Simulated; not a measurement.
C2H6Cl2HfSe2 (`C[Se][Hf]([Cl])([Cl])[Se]C`). Charge 0, multiplicity 1. Hf: def2 effective core potential.

```xyz
13

C    -1.3561   -2.0686    0.0651
Se   -1.2058   -0.7773   -1.4175
Hf    1.2442   -0.1982   -1.0669
Cl    1.7421    1.4424   -2.6456
Cl    2.5580   -2.1232   -1.0395
Se    1.3538    0.7488    1.2891
C     0.1283    2.2640    0.9874
H    -1.0784   -1.5916    1.0027
H    -2.4000   -2.3742    0.0949
H    -0.7258   -2.9336   -0.1281
H     0.5780    2.9739    0.2972
H    -0.0150    2.7346    1.9579
H    -0.8233    1.9029    0.6032
```

**Question.** What are the harmonic wavenumbers in cm⁻¹ at PBE0-D4/def2-TZVP (finite differences of forces, unscaled)? (An estimate is asked.)

**Answer.** The program gave: 33, 44, 58, 62, 67, 69, 78, 79, 86, 108, 115, 240, 254, 374, 388, 591, 592, 914, 915, 917, 919, 1301, 1301, 1462, 1463, 1467, 1469, 3079, 3079, 3183, 3183, 3186, 3188.

**Question.** Is this a minimum?

**Answer.** Yes, all 33 modes are real.

**Question.** Give the ideal-gas thermochemistry at 298.15 K and 1 bar (rigid rotor, harmonic oscillator; point group C2, symmetry number 2).

**Answer.** Zero-point energy 205.0 kJ/mol; H(298) − E = 243.5 kJ/mol; entropy 537.6 J/(mol·K), of which translation 184.7, rotation 129.9, vibration 223.0; G(298) − E = 83.2 kJ/mol. Modes under 100 cm⁻¹ are hindered rotations or soft bends, so the harmonic entropy is rough.

Wall-clock times of runs on this molecule (13 atoms): PBE0-D4/def2-TZVP relaxation, 99 s; PBE0-D4/def2-TZVP vibrational analysis, 2.3 min. They ran on one NVIDIA H100 GPU, with 4 threads of AMD EPYC 7R13. The hosts and some GPUs were shared, so the times are rough. The program was a development build.
